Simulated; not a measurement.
The numbers below are computed, except where a source is named.
Task: The mean radii <r> (bohr) of the occupied orbitals of an atom or ion are listed with their occupations. Code: a radial shooting solver on a logarithmic mesh with Libxc functionals. Model: Dirac Kohn-Sham, BLYP, spin-unpolarised, spherical densities, finite nucleus; Fermi nuclear charge, rms radius of each element as measured or else 0.836 A^(1/3) + 0.57 fm.

| orbital | occ. | <r> |
|---|---|---|
| 1s1/2 | 2 | 0.01388 |
| 2s1/2 | 2 | 0.05750 |
| 2p1/2 | 2 | 0.04660 |
| 2p3/2 | 4 | 0.05669 |
| 3s1/2 | 2 | 0.1497 |
| 3p1/2 | 2 | 0.1406 |
| 3p3/2 | 4 | 0.1588 |
| 3d3/2 | 4 | 0.1370 |
| 3d5/2 | 6 | 0.1424 |
| 4s1/2 | 2 | 0.3258 |
| 4p1/2 | 2 | 0.3242 |
| 4p3/2 | 4 | 0.3605 |
| 4d3/2 | 4 | 0.3579 |
| 4d5/2 | 6 | 0.3688 |
| 4f5/2 | 6 | 0.3596 |
| 4f7/2 | 8 | 0.3651 |
| 5s1/2 | 2 | 0.6825 |
| 5p1/2 | 2 | 0.7109 |
| 5p3/2 | 4 | 0.7897 |
| 5d3/2 | 4 | 0.8879 |
| 5d5/2 | 6 | 0.9158 |
| 6s1/2 | 2 | 1.482 |
| 6p1/2 | 2 | 1.635 |
| 6p3/2 | 4 | 1.828 |
| 5f5/2 | 1 | 1.381 |

Name the element and its charge. Open shells, if any, fill j = l - 1/2 first.

Result: Z = 91, protactinium, charge +4: Pa4+ in [Rn] 5f1. The 1s radius gives Z: for a bare nucleus <r> = (2 gamma + 1)/(2Z) with gamma = sqrt(1 - (Z/c)^2), 0.01371 bohr for Z = 91, and screening makes it slightly larger (0.01388 here). The occupations add up to 87, and the charge is Z minus that.

The run behind this took 0.24 s of wall time on one thread (processor not recorded).
